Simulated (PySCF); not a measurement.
These 2 structures share the formula [C7H7]+ (charge +1). The calculation used PySCF, PBE0-D3(BJ)/def2-SVP geometry optimisation, gas phase. One conformer each; no zero-point energy, no entropy. No frequencies were run at this level. Point groups hold within 0.08 Å.

**Question.** Rank from lowest to highest electronic energy at this level (kJ/mol).
A. `[CH2+]c1ccccc1`
B. `c1[cH+]ccccc1`

**Answer.** B (0.0), A (41.7).

```tsv
SMILES	E (Eh)	E rel (kJ/mol)	dipole about centre of mass (D)	point group	A, B, C (MHz)
c1ccc[cH+]cc1	-270.15658	0.0	0.00	D7h	3755, 3754, 1877
[CH2+]c1ccccc1	-270.14069	41.7	1.82	C2v	5348, 2794, 1835
```

**Question.** How do the relative energies change in single points at PBE0/pcSseg-1 (no added dispersion term) on the same geometries?

**Answer.** 
```
        SMILES  PBE0-D3(BJ)/def2-SVP (kJ/mol)  PBE0/pcSseg-1 (kJ/mol)  shift
 c1ccc[cH+]cc1                            0.0                     0.0    0.0
[CH2+]c1ccccc1                           41.7                    41.2   -0.5
```

Each column counts from its own lowest isomer. The order is unchanged; the largest shift is 0.5 kJ/mol.

Wall-clock times with 14 atoms in the input: PBE0/pcSseg-1 NMR shielding (2 runs), 14 to 16 s each; PBE0-D3(BJ)/def2-SVP geometry optimisation (2 runs), 19 to 34 s each. They ran on one thread (processor not recorded). Each time covers all that its run computed.
